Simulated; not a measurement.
NiBr2(CNMe)2 (C₄H₆Br₂N₂Ni). Total charge 0; triplet. Geometry PBE-D4/def2-SVP.

```xyz
15

Ni    1.268    0.835   -0.606
Br    2.171   -0.094   -2.550
Br    1.836    2.730    0.635
C     1.347   -0.552    0.635
N     1.483   -1.420    1.422
C     1.694   -2.450    2.361
H     2.623   -2.256    2.936
H     1.792   -3.427    1.845
H     0.844   -2.505    3.071
C    -0.528    1.092   -1.026
N    -1.641    1.317   -1.346
C    -2.954    1.619   -1.759
H    -2.973    2.597   -2.283
H    -3.631    1.676   -0.882
H    -3.330    0.838   -2.451
```

The 6-31G sets use Cartesian d functions. B3LYP takes the VWN-RPA correlation. At PBE0-D4/def2-TZVP a singlet of charge 0 lies 0.33 eV below the triplet, each at its own geometry.

(1) Estimate the α-spin orbital energies around the gap (eV) with HF/6-31G, PBE-D4/def2-TZVP, r2SCAN-D4/def2-TZVP, B3LYP-D4/6-31G, PBE0-D4/def2-TZVP.

Results:

(1) 
```csv
orbital,HF/6-31G,PBE-D4/def2-TZVP,r2SCAN-D4/def2-TZVP,B3LYP-D4/6-31G,PBE0-D4/def2-TZVP
HOMO−5,-10.73,-6.50,-6.78,-7.38,-7.71
HOMO−4,-10.39,-6.38,-6.73,-7.33,-7.67
HOMO−3,-9.60,-5.67,-5.95,-6.50,-6.83
HOMO−2,-9.57,-5.43,-5.85,-6.43,-6.78
HOMO−1,-9.49,-5.43,-5.75,-6.33,-6.66
HOMO,-9.36,-5.24,-5.68,-6.27,-6.66
LUMO,2.15,-1.70,-1.71,-1.18,-1.06
LUMO+1,2.46,-1.61,-1.57,-1.04,-0.88
LUMO+2,3.24,-1.31,-1.25,-0.63,-0.49
LUMO+3,3.51,-1.17,-1.11,-0.50,-0.37
LUMO+4,3.60,-0.19,0.59,1.06,0.46
LUMO+5,4.37,-0.05,0.81,1.39,0.63
β HOMO,-9.30,-5.14,-5.49,-6.11,-6.45
β LUMO,2.14,-4.27,-3.95,-2.69,-2.61
```

Time and hardware: 5 timed runs behind this (inputs of 15 atoms) needed 6 to 22 s of wall time each (median 11 s), on 2 threads of AMD EPYC 7R13, plus one NVIDIA H100 GPU for 3 of the runs. For example: r2SCAN-D4/def2-TZVP single point, 6 s on one NVIDIA H100 GPU, with 2 threads; B3LYP-D4/6-31G single point, 22 s on 2 threads. The times give a sense of scale, and aren't a controlled comparison. The hosts and some GPUs were shared, and the program was a development build.
